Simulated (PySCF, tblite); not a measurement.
One entry of a table of gas-phase calculations, keyed by method. Lists by class give the value and the number of equivalent atoms.

```json
{
 "formula": "C7H5ClO4",
 "smiles": "COC(=O)c1coc(C(=O)Cl)c1",
 "charge": 0,
 "multiplicity": 1,
 "geometry_level": "GFN2-xTB",
 "electronic_structure_code": "PySCF",
 "results": {
  "GFN2-xTB geometry": {
   "rotational_constants_GHz": [2.459, 0.361, 0.316]
  },
  "PBE0/pcSseg-1 ground state and GIAO shieldings, non-relativistic": {
   "dipole_D": 3.37,
   "homo_eV": -7.93,
   "lumo_eV": -2.35,
   "shift_vs_computed_TMS_C_by_class_ppm": [
    [168.3, 1],
    [164.4, 1],
    [159.7, 1],
    [151.4, 1],
    [130.3, 1],
    [130.2, 1],
    [54.2, 1]
   ],
   "shift_vs_computed_TMS_H_by_class_ppm": [
    [8.35, 1],
    [7.98, 1],
    [4.15, 3]
   ],
   "shielding_other_nuclei_by_class_ppm": [
    ["O", -206.6, 1],
    ["O", -84.0, 1],
    ["O", 18.9, 1],
    ["O", 149.0, 1],
    ["Cl", 519.3, 1]
   ]
  },
  "GFN2-xTB harmonic vibrations, gas phase": {
   "strongest_ir_bands_cm-1_km_per_mol_modes": [
    [786.8, 251.2, 1],
    [1148.1, 111.8, 1],
    [1174.3, 477.6, 1],
    [1535.7, 233.3, 1],
    [1755.5, 496.4, 1],
    [1789.1, 387.3, 1]
   ],
   "zpe_kcal_per_mol": 68.4
  }
 }
}
```

The dipole matches unit charges of opposite sign 0.70 Å apart (1 e·Å = 4.8032 D). With B = h/(8π²I), that is 505.379 GHz u Å² over I, the principal moments of inertia are 205.6, 1399.3 and 1601.7 u Å² (most abundant isotopes). The rotational constants make it an asymmetric top with κ = (2B − A − C)/(A − C) = -0.96, nearer the prolate limit (−1). The zero-point energy, half the sum of the 45 harmonic wavenumbers, equals 23910 cm⁻¹ or 286 kJ/mol.

 NMR classes are plain means over equivalent atoms (diastereotopic ones count apart unless rotation or inversion swaps them), as if these changed places fast; in this geometry the members of some classes differ.

Conformer computed: `[CH3:1][O:2][C:3](=[O:4])[c:5]1[cH:6][o:7][c:8]([C:9](=[O:10])[Cl:11])[cH:12]1`: C1–O2–C3–O4 0°, O2–C3–C5–C6 180°, O7–C8–C9–O10 180°.

One conformer stands for the species.

Wall-clock with 17 atoms in the input: PBE0/pcSseg-1 NMR shielding in PySCF, 43 s, on one thread of Intel Xeon Platinum 8488C. Time covers all that its run computed. The hosts were shared, so the times are rough.
